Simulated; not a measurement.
Results of a calculation; reference values are marked as such.
Pt XXIX, configuration [Kr] 4d10 4f4. Level of theory: non-relativistic Kohn-Sham, PBE, spin-polarised, spherical densities, point nucleus; open shells are filled with parallel spins first (spin-orbit coupling, left out, can overturn this in heavy ions); relativity is left out, which matters for an element this heavy (a radial shooting solver on a logarithmic mesh with Libxc functionals).

Radial electron density D(r) = 4 pi r^2 rho(r):

r (bohr)  D(r) (e/bohr)   spin D(r)
0.001237          5.395  -0.0000674
0.001598          8.510   -0.000106
0.002081          13.38   -0.000167
0.002709          20.57   -0.000257
0.0035            30.36   -0.000380
0.004557          43.68   -0.000548
0.005934          59.86   -0.000757
0.007665          76.56   -0.000989
0.009981          91.45    -0.00125
0.013             99.67    -0.00158
0.01679           99.10    -0.00212
0.02186           93.43    -0.00326
0.02846           93.36    -0.00532
0.03677           107.8    -0.00748
0.04788           131.2    -0.00546
0.06234           140.5      0.0161
0.08053           126.7       0.104
0.1049            116.0       0.430
0.1365            126.8        1.42
0.1764            120.3        3.64
0.2297            79.30        7.30
0.2991            62.05        10.7
0.3863            70.45        10.7
0.503             49.73        6.77
0.655             15.94        2.44
0.8461            2.231       0.458
1.102            0.1030      0.0327
1.435          0.001318    0.000666

D(r) has 4 maxima, at r = 0.0144, 0.0599, 0.150, 0.383 bohr, and minima at 0.0252, 0.103, 0.287 bohr, inside which lie 1.94, 11.55, 29.82 electrons.

Run time: the calculation behind this took 0.15 s on one thread (processor not recorded).
